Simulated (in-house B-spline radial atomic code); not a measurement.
**RPA and G0W0 on Hartree-Fock: Md⁸⁺**

Configuration [Rn] 5f7, highest spin, mean-field start Hartree-Fock. Computed with a B-spline radial code for spherical atoms: all electrons, scalar-relativistic (spin-free one-electron X2C), finite nucleus, each spin shell either full or empty, empty states to l = 9 with an (l + 1/2)⁻⁴ tail; G0W0 by contour deformation at full frequency.

Without the two-electron picture change, the correlation of inner shells comes somewhat too large for so heavy an element.

Command:
```bash
python run_gw.py task.json out
```
Settings (radii: box in bohr, nucleus in fm):
```
Z                        101
electrons                93
configuration            [Rn] 5f7
hamiltonian              x2c
method                   hf
lmax                     9
rms_radius               5.89206
spin_polarised           True
box_radius               7.7
intervals                65
```

Cost of the run: 9.3 s on 1 thread of Arm Neoverse V2 (shared host).

Energies (hartree):

```
                                     term         value
                         mean-field total  -35636.57228
Hartree-Fock functional on these orbitals  -35636.57229
                      direct second order       -9.3082
                    second-order exchange        2.3095
                         SOSEX correction        2.2134
```

Problem. What is the RPA correlation energy, and what remains with SOSEX?

Solution. RPA gives -8.4379 hartree (-2.47 eV per electron); RPA + SOSEX gives -6.2245, and the second-order doubles (MP2) -6.9987 hartree. SOSEX takes back 26 % of the RPA value.

Quasi-particle levels (eV):

| level | occupied | mean field | Σx - vxc | Σc | QP weight | G0W0 |
| --- | --- | --- | --- | --- | --- | --- |
| 6p down | yes | -141.40 | 0.00 | ? | ? | ? |
| 6p up | yes | -146.09 | 0.00 | -0.74 | 0.970 | -146.84 |
| 5f up | yes | -146.44 | 0.00 | 0.33 | 0.969 | -146.11 |
| 6s down | yes | -190.69 | 0.00 | 3.52 | 0.876 | -187.17 |
| 5f down | no | -112.09 | 0.00 | -5.30 | 0.972 | -117.39 |

G0W0 = mean field + (Σx - vxc) + Σc, with Σc (partial-wave tail included) taken at the quasi-particle energy. Only the outer levels were computed.

Problem. Where does G0W0 put 6p down?

Solution. At -142.91 eV, with Σc = -1.51 eV and a quasi-particle weight of 0.973.
